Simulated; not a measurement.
Stretching the Ga1–H2 bond in BrGaH2 (SMILES [GaH2][Br]) (multiplicity 1 held, fragments rigid). Energies count from the point at 1.557 Å.
Geometry at that point (charge 0, multiplicity 1):
| atom | x (Å) | y (Å) | z (Å) |
|---|---|---|---|
| Ga | -0.6273 | -0.9764 | 0.1564 |
| H | -0.0705 | -1.9594 | 1.2286 |
| H | -1.8960 | -1.1018 | -0.7382 |
| Br | 0.6118 | 0.9523 | -0.1525 |

Restricted levels (R-, RO-) in cc, def2 and unpolarised 6-31G sets keep to the state of the molecule at rest. Active spaces are followed from a long bond inwards. Curves can end on different states.

Correlated levels freeze the cores. Filled d and f shells under p-block atoms count as core.

Programs: an electronic-structure code. Each number belongs to the level named beside it.

R-PBE/cc-pVTZ gives 4.476 eV for the energy at R = 4.984 Å.

Problem. How do the other levels lie against it? Give each less PBE: R-r2SCAN/cc-pVTZ, R-B3LYP/cc-pVTZ, R-wB97X-V/cc-pVTZ, R-MP2/cc-pVTZ, R-CCSD(T)/cc-pVTZ, SC-NEVPT2 on CASSCF(2,2)/cc-pVTZ, FIC-MRCISD+Q on CASSCF(2,2)/cc-pVTZ.

Solution. R-r2SCAN/cc-pVTZ 0.427; R-B3LYP/cc-pVTZ 0.463; R-wB97X-V/cc-pVTZ 1.827; R-MP2/cc-pVTZ 0.393; R-CCSD(T)/cc-pVTZ -1.317; SC-NEVPT2 on CASSCF(2,2)/cc-pVTZ -1.092; FIC-MRCISD+Q on CASSCF(2,2)/cc-pVTZ -0.932 eV. 4 of 7 lie above PBE; the widest gap is to R-wB97X-V/cc-pVTZ. The R-CCSD(T) value, below both multireference levels, reflects a failure of the method and is not the bond's true energy: on a nearly broken bond, coupled cluster on a closed-shell reference breaks down and its curve can turn over.

Doubts at one or more of the structures used: a restricted determinant that unrestricted orbitals would lower (R-PBE/cc-pVTZ, R-r2SCAN/cc-pVTZ, R-B3LYP/cc-pVTZ, R-wB97X-V/cc-pVTZ, R-MP2/cc-pVTZ, R-CCSD(T)/cc-pVTZ); other coupled-cluster roots lie near (R-CCSD(T)/cc-pVTZ); T1 above 0.05 (R-CCSD(T)/cc-pVTZ).
